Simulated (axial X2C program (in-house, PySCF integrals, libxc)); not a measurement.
Which molecule has these constants?

Computed with an axial X2C code built on PySCF integrals, spin-free (one-electron X2C) or two-component (2c: spin–orbit coupling with atomic mean-field Coulomb and Gaunt terms, which also bring small scalar terms), in Dyall basis sets with cores contracted in-house; open shells are unrestricted.

A two-component CCSD(T) calculation in a Dyall 3-zeta basis gave Re = 2.000 Å, ωe = 557.4 cm⁻¹, De = 5.40 eV, Ω = 1/2.

Question: Which molecule is it?
A. CaF
B. CaAt
C. CaBr
D. CaI

Answer: A. The others have CaI 2.902 Å and 229.0 cm⁻¹ (Ω = 1/2); CaAt 3.006 Å and 201.7 cm⁻¹ (Ω = 1/2); CaBr 2.659 Å and 274.5 cm⁻¹ (Ω = 1/2).

Frozen shells (counts by l): CaF Ca 3s2p, F 1s, 9 electrons correlated; CaI I 4s3p2d, Ca 3s2p, 9 electrons correlated; CaAt At 5s4p3d1f, Ca 3s2p, 9 electrons correlated; CaBr Br 3s2p1d, Ca 3s2p, 9 electrons correlated. Coupled cluster in natural virtuals with an MP2 remainder. Where the outer core of a metal is frozen, bonds come out longer and ionisation energies lower.

Each entry is the lowest single determinant of a limited PBE0 search at one distance. De goes to single-determinant-based atoms at the same level (for ions the charge split of lowest energy) and is withheld (n/a) where an atom does not fit its ground term or J level. Main or longest-lived isotopes.

Cost: 4 timed runs behind this (inputs of 2 atoms) took 17 to 34 s of wall time each, on one thread of various Arm Neoverse and Intel Xeon processors. The hosts were shared with other jobs, which can slow a run.
